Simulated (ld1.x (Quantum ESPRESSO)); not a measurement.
**Scattering properties, TM potential for U (Z = 92)**

* Element: uranium
* Generator: ld1.x (Quantum ESPRESSO) 7.5
* Type: norm-conserving Troullier–Martins (Kleinman–Bylander form)
* Functional: LDA (PZ)
* Relativity: scalar-relativistic
* Frozen core: [Rn]
* Valence charge: 6
* Reference configuration: 5f2.5 6d1.5 7s2 7p0
* Partial waves: 7s (bound): rc 2.80 bohr; 7p (bound, empty): rc 4.20 bohr; 6d (bound): rc 2.65 bohr; 5f (bound): rc 1.30 bohr
* Local potential: all-electron potential smoothed inside 3.25 bohr (lloc = -2)
* Core correction: none

The phase is arctan(r·u′/u) with u = r·R(r), unwrapped; energies in Ry, scanned from -2 to 5 Ry. A pole is an energy at which the radial function vanishes at the test radius. The pseudo phase is shifted by a multiple of π to meet the all-electron one at the reference energy, and phase errors are pseudo minus all-electron; the curves can meet again beyond the range given. Levels narrower than the energy grid can be missing from the lists of poles.

```json
{"channel": "s", "radius (bohr)": "4.52", "reference energy (Ry)": "-0.34", "poles, all-electron": "0.11, 3.05", "poles, pseudo": "0.06, 0.58, 3.45", "unbroken range about the reference energy with phases within 0.05 rad": "below 0.2", "phase error 1 Ry above the reference energy (rad)": "-3.003"}
{"channel": "p", "radius (bohr)": "4.52", "reference energy (Ry)": "-0.09", "poles, all-electron": "-1.78, 0.86, 4.11", "poles, pseudo": "0.57, 1.53, 4.47", "unbroken range about the reference energy with phases within 0.05 rad": "-1.7 to 0.3", "phase error 1 Ry above the reference energy (rad)": "-2.234"}
{"channel": "d", "radius (bohr)": "4.52", "reference energy (Ry)": "-0.21", "poles, all-electron": "-0.04, 2.15", "poles, pseudo": "-0.04, 2.21", "unbroken range about the reference energy with phases within 0.05 rad": "below 0.8", "phase error 1 Ry above the reference energy (rad)": "+0.051"}
{"channel": "f", "radius (bohr)": "4.52", "reference energy (Ry)": "-0.36", "poles, all-electron": "-0.35, 1.51, 4.19", "poles, pseudo": "-0.35, 1.72", "unbroken range about the reference energy with phases within 0.05 rad": "below 0.4", "phase error 1 Ry above the reference energy (rad)": "+0.268"}
```

Phases in the s channel:

| E (Ry) | all-electron | pseudo |
| --- | --- | --- |
| -2.00 | 1.391 | 1.391 |
| -1.52 | 1.351 | 1.351 |
| -1.04 | 1.261 | 1.259 |
| -0.56 | 0.700 | 0.692 |
| -0.08 | -1.457 | -1.466 |
| 0.40 | -1.674 | -3.406 |
| 0.88 | -1.858 | -4.843 |
| 1.36 | -2.884 | -5.080 |
| 1.84 | -4.421 | -6.796 |
| 2.32 | -4.611 | -7.635 |
| 2.80 | -4.686 | -7.772 |
| 3.28 | -4.735 | -7.836 |
| 3.76 | -4.783 | -7.885 |
| 4.24 | -4.855 | -7.944 |
| 4.72 | -5.060 | -8.097 |

The run behind this took 2.8 s of wall time on one thread (processor not recorded).
